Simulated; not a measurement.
## Nudged elastic band run: H4NPTe

Input:

```yaml
crystal:
  periodic: [false, false, false]
  atoms:
    - { symbol: "N", position_ang: [-1.069978, 0.681994, -0.481376] }
    - { symbol: P, position_ang: [-0.537746, -0.00807, 0.989032] }
    - { symbol: Te, position_ang: [1.137994, -1.918407, 0.503322] }
    - { symbol: H, position_ang: [-1.867168, 0.212065, -0.904174] }
    - { symbol: H, position_ang: [-0.399516, 0.96432, -1.193478] }
    - { symbol: H, position_ang: [0.498101, 0.937548, 1.244245] }
    - { symbol: H, position_ang: [2.299514, -0.937652, -0.203072] }
basis:
  gaussian: { orbitals: def2-SVP }
hamiltonian:
  xc: b3lyp
neb:
  order_check: false
  images: 7
  f_tol: 0.05
  max_iterations: 60
  final_atoms:
    - { symbol: "N", position_ang: [-1.12533707, 0.65667664, -0.46235059] }
    - { symbol: P, position_ang: [-0.33901813, -0.0773383, 0.86748022] }
    - { symbol: Te, position_ang: [2.0517062, -0.77574207, 0.18087625] }
    - { symbol: H, position_ang: [-1.62464948, 0.0071894, -1.06583609] }
    - { symbol: H, position_ang: [-0.65049268, 1.36587309, -1.0178787] }
    - { symbol: H, position_ang: [0.16975324, 1.12615273, 1.44068795] }
    - { symbol: H, position_ang: [1.57923892, -2.37101349, 0.01151995] }
  initial_path:
    images:
      - { positions_ang: [[-1.069978, 0.681994, -0.481376], [-0.537746, -0.00807, 0.989032], [1.137994, -1.918407, 0.503322], [-1.867168, 0.212065, -0.904174], [-0.399516, 0.96432, -1.193478], [0.498101, 0.937548, 1.244245], [2.299514, -0.937652, -0.203072]] }
      - { positions_ang: [[-1.03259518, 0.64491584, -0.54722598], [-0.46234048, 0.01953392, 0.94929745], [1.11164963, -1.88224042, 0.3388789], [-1.81918648, 0.13731005, -0.91462503], [-0.6558341, 1.09856873, -1.04711278], [0.58850775, 0.97089938, 1.11222638], [2.33099985, -1.0571895, 0.06306005]] }
      - { positions_ang: [[-0.99521235, 0.60783767, -0.61307595], [-0.38693495, 0.04713785, 0.9095629], [1.08530526, -1.84607384, 0.17443581], [-1.77120496, 0.06255511, -0.92507606], [-0.91215221, 1.23281746, -0.90074755], [0.67891451, 1.00425077, 0.98020775], [2.3624857, -1.17672701, 0.3291921]] }
      - { positions_ang: [[-0.95782953, 0.57075951, -0.67892593], [-0.31152943, 0.07474177, 0.86982835], [1.05896089, -1.80990726, 0.00999271], [-1.72322344, -0.01219984, -0.93552709], [-1.16847031, 1.36706619, -0.75438233], [0.76932126, 1.03760215, 0.84818913], [2.39397155, -1.29626451, 0.59532415]] }
      - { positions_ang: [[-0.92044671, 0.53368134, -0.7447759], [-0.23612391, 0.1023457, 0.8300938], [1.03261653, -1.77374068, -0.15445038], [-1.67524191, -0.08695478, -0.94597812], [-1.42478841, 1.50131492, -0.60801711], [0.85972802, 1.07095353, 0.71617051], [2.4254574, -1.41580202, 0.8614562]] }
      - { positions_ang: [[-0.9716693, 0.56443017, -0.67416957], [-0.26184746, 0.0574247, 0.8394404], [1.28738895, -1.52424103, -0.07061872], [-1.6625938, -0.06341874, -0.97594261], [-1.23121448, 1.46745446, -0.71048251], [0.68723432, 1.08475333, 0.89729987], [2.21390278, -1.65460489, 0.64897214]] }
      - { positions_ang: [[-1.02289189, 0.59517899, -0.60356324], [-0.28757102, 0.0125037, 0.84878701], [1.54216136, -1.27474138, 0.01321294], [-1.6499457, -0.03988269, -1.0059071], [-1.03764055, 1.433594, -0.8129479], [0.51474063, 1.09855313, 1.07842923], [2.00234816, -1.89340776, 0.43648808]] }
      - { positions_ang: [[-1.07411448, 0.62592782, -0.53295692], [-0.31329457, -0.0324173, 0.85813361], [1.79693378, -1.02524172, 0.09704459], [-1.63729759, -0.01634664, -1.0358716], [-0.84406662, 1.39973354, -0.9154133], [0.34224694, 1.11235293, 1.25955859], [1.79079354, -2.13221062, 0.22400402]] }
      - { positions_ang: [[-1.12533707, 0.65667664, -0.46235059], [-0.33901813, -0.0773383, 0.86748022], [2.0517062, -0.77574207, 0.18087625], [-1.62464948, 0.0071894, -1.06583609], [-0.65049268, 1.36587309, -1.0178787], [0.16975324, 1.12615273, 1.44068795], [1.57923892, -2.37101349, 0.01151995]] }
```

Run as:

```bash
$ dft run input.yaml --threads 1 --pin off --max-ram 2048MiB --backend cpu --events-out ev --progress --plain --runs-dir out
```

Output, in part (warnings, iteration lines, the closing report on the highest movable image, with atoms numbered from 0):

```
NEB end point (image 0): max|allowed force component| = 8.644e-3 eV/Å (the criterion of neb.relax_end_points is 1.000e-2)
NEB end point (image 8): max|allowed force component| = 1.485e-2 eV/Å (the criterion of neb.relax_end_points is 1.000e-2)
NEB iter   1: max|band force component| = 7.326e1 eV/Å  barrier→ = 22.8405 eV  barrier← = 22.8820 eV  Δτ_max = 0.1991 Å  (244 SCF iters)
NEB iter   2: max|band force component| = 2.972e1 eV/Å  barrier→ = 8.6730 eV  barrier← = 8.7145 eV  Δτ_max = 0.1979 Å  (226 SCF iters)
NEB iter   3: max|band force component| = 1.504e1 eV/Å  barrier→ = 3.8670 eV  barrier← = 3.9084 eV  Δτ_max = 0.2000 Å  (215 SCF iters)
NEB iter   4: max|band force component| = 7.569e0 eV/Å  barrier→ = 1.3475 eV  barrier← = 1.3889 eV  Δτ_max = 0.1990 Å  (214 SCF iters)
NEB iter   5: max|band force component| = 3.612e0 eV/Å  barrier→ = 0.5921 eV  barrier← = 0.6335 eV  Δτ_max = 0.2000 Å  (207 SCF iters)
NEB iter   6: max|band force component| = 1.291e0 eV/Å  barrier→ = 0.2886 eV  barrier← = 0.3301 eV  Δτ_max = 0.1973 Å  (209 SCF iters)
NEB iter   7: max|band force component| = 1.555e0 eV/Å  barrier→ = 0.2634 eV  barrier← = 0.3049 eV  Δτ_max = 0.1001 Å  (212 SCF iters)
NEB iter   8: max|band force component| = 5.413e-1 eV/Å  barrier→ = 0.2314 eV  barrier← = 0.2729 eV  Δτ_max = 0.1950 Å  (217 SCF iters)
NEB iter   9: max|band force component| = 4.165e-1 eV/Å  barrier→ = 0.2058 eV  barrier← = 0.2473 eV  CI = image 4  Δτ_max = 0.2000 Å  (203 SCF iters)
NEB iter  10: max|band force component| = 4.575e-1 eV/Å  barrier→ = 0.2094 eV  barrier← = 0.2509 eV  CI = image 4  Δτ_max = 0.1002 Å  (213 SCF iters)
NEB iter  11: max|band force component| = 3.628e-1 eV/Å  barrier→ = 0.2057 eV  barrier← = 0.2471 eV  CI = image 4  Δτ_max = 0.1006 Å  (211 SCF iters)
NEB iter  12: max|band force component| = 4.259e-1 eV/Å  barrier→ = 0.1982 eV  barrier← = 0.2396 eV  CI = image 4  Δτ_max = 0.0499 Å  (200 SCF iters)
NEB iter  13: max|band force component| = 2.878e-1 eV/Å  barrier→ = 0.1939 eV  barrier← = 0.2353 eV  CI = image 4  Δτ_max = 0.0502 Å  (205 SCF iters)
NEB iter  14: max|band force component| = 2.943e-1 eV/Å  barrier→ = 0.1805 eV  barrier← = 0.2219 eV  CI = image 4  Δτ_max = 0.0497 Å  (187 SCF iters)
NEB iter  15: max|band force component| = 2.946e-1 eV/Å  barrier→ = 0.1653 eV  barrier← = 0.2067 eV  CI = image 4  Δτ_max = 0.0995 Å  (192 SCF iters)
NEB iter  16: max|band force component| = 3.182e-1 eV/Å  barrier→ = 0.1413 eV  barrier← = 0.1827 eV  CI = image 4  Δτ_max = 0.0624 Å  (187 SCF iters)
NEB iter  17: max|band force component| = 2.241e-1 eV/Å  barrier→ = 0.1323 eV  barrier← = 0.1737 eV  CI = image 4  Δτ_max = 0.0454 Å  (182 SCF iters)
NEB iter  18: max|band force component| = 1.718e-1 eV/Å  barrier→ = 0.1302 eV  barrier← = 0.1717 eV  CI = image 4  Δτ_max = 0.0332 Å  (193 SCF iters)
NEB iter  19: max|band force component| = 6.242e-2 eV/Å  barrier→ = 0.1289 eV  barrier← = 0.1704 eV  CI = image 4  Δτ_max = 0.0488 Å  (197 SCF iters)
NEB iter  20: max|band force component| = 5.979e-2 eV/Å  barrier→ = 0.1290 eV  barrier← = 0.1704 eV  CI = image 4  Δτ_max = 0.0157 Å  (201 SCF iters)
NEB iter  21: max|band force component| = 3.501e-2 eV/Å  barrier→ = 0.1289 eV  barrier← = 0.1704 eV  CI = image 4  Δτ_max = 0.0000 Å  (373 SCF iters)
Total energy: -18136.01880510 eV, -666.4863980524 hartree
Atom 0 at    -1.235177     0.685045    -0.425510 Å, force    -0.007693    -0.005656     0.009201 eV/Å
Atom 1 at    -0.334565    -0.030366     0.833097 Å, force     0.000793    -0.005449     0.008451 eV/Å
Atom 2 at     1.394891    -1.587861    -0.389046 Å, force    -0.002502     0.002694    -0.006005 eV/Å
Atom 3 at    -2.072065     0.182096    -0.706803 Å, force    -0.008682    -0.000690    -0.005607 eV/Å
Atom 4 at    -0.779857     1.134229    -1.216826 Å, force     0.012164     0.001669    -0.009391 eV/Å
Atom 5 at     0.614419     1.027180     0.974209 Å, force     0.006975     0.006162     0.001376 eV/Å
Atom 6 at     2.473554    -1.478524     0.885379 Å, force    -0.001055     0.001270     0.001975 eV/Å
Dipole moment:    -0.239126     0.277364    -0.187519 e Å
```

The run converged. A vibrational analysis at the climbing image gives one clearly imaginary mode, 149i cm⁻¹: a first-order saddle point.

Final band (atoms are numbered from 1 in the order of the input):

```tsv
image	path coordinate (Å)	energy (kJ/mol)	dihedral N1–P2–Te3–H7 (°)
0	0.00	0.0	64
1	0.47	1.9	83
2	0.94	6.5	106
3	1.41	10.8	130
4	1.88	12.4	154
5	2.41	10.4	-180
6	2.93	5.1	-154
7	3.46	-1.1	-127
8	3.99	-4.0	-102
```

The run took 8.4 min on 1 thread of Arm Neoverse V1 (shared host), peak memory 0.18 GiB.
